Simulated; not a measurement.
All-electron atom: neutral fermium in [Rn] 5f12 7s1 6f1 (not the ground configuration). All-electron calculation, scalar-relativistic Kohn-Sham, PBEsol, spin-unpolarised, spherical densities, finite nucleus; Fermi nuclear charge, rms radius 5.89 fm (estimated from 0.836 A^(1/3) + 0.57 fm). Program: a radial shooting solver on a logarithmic mesh with Libxc functionals.

Unscreened Slater integrals over Kohn-Sham orbitals (eV).

| integral | value |
|---|---|
| F0(6f,6f) | 1.4275 |
| F2(6f,6f) | 0.82800 |
| F4(6f,6f) | 0.56384 |
| F6(6f,6f) | 0.42156 |
| F0(6f,7s) | 1.7490 |
| G3(6f,7s) | 0.013199 |
| F0(6f,5f) | 1.7509 |
| F2(6f,5f) | 0.017871 |
| F4(6f,5f) | 0.0013901 |
| F6(6f,5f) | 0.00057155 |
| G0(6f,5f) | 0.00090114 |
| G2(6f,5f) | 0.00079068 |
| G4(6f,5f) | 0.00056224 |
| G6(6f,5f) | 0.00042342 |
| F0(6f,6p) | 1.7505 |
| F2(6f,6p) | 0.032434 |
| G2(6f,6p) | 0.00034332 |
| G4(6f,6p) | 0.00029397 |
| F0(7s,7s) | 7.0353 |
| F0(7s,5f) | 8.9328 |
| G3(7s,5f) | 0.48841 |
| F0(7s,6p) | 8.6450 |
| G1(7s,6p) | 0.92114 |
| F0(5f,5f) | 22.400 |
| F2(5f,5f) | 10.932 |
| F4(5f,5f) | 7.0914 |
| F6(5f,5f) | 5.1927 |
| F0(5f,6p) | 17.385 |
| F2(5f,6p) | 7.4629 |
| G2(5f,6p) | 4.8518 |
| G4(5f,6p) | 3.5539 |
| F0(6p,6p) | 15.285 |
| F2(6p,6p) | 8.3105 |

Derived for the open shells (J is the average intra-shell exchange parameter used in DFT+U). 5f: F4/F2 = 0.649, F6/F2 = 0.475, J = (286 F2 + 195 F4 + 250 F6)/6435 = 0.9025 eV. 6f: F4/F2 = 0.681, F6/F2 = 0.509, J = (286 F2 + 195 F4 + 250 F6)/6435 = 0.07026 eV.

The calculation behind this took 0.23 s on one thread (processor not recorded).
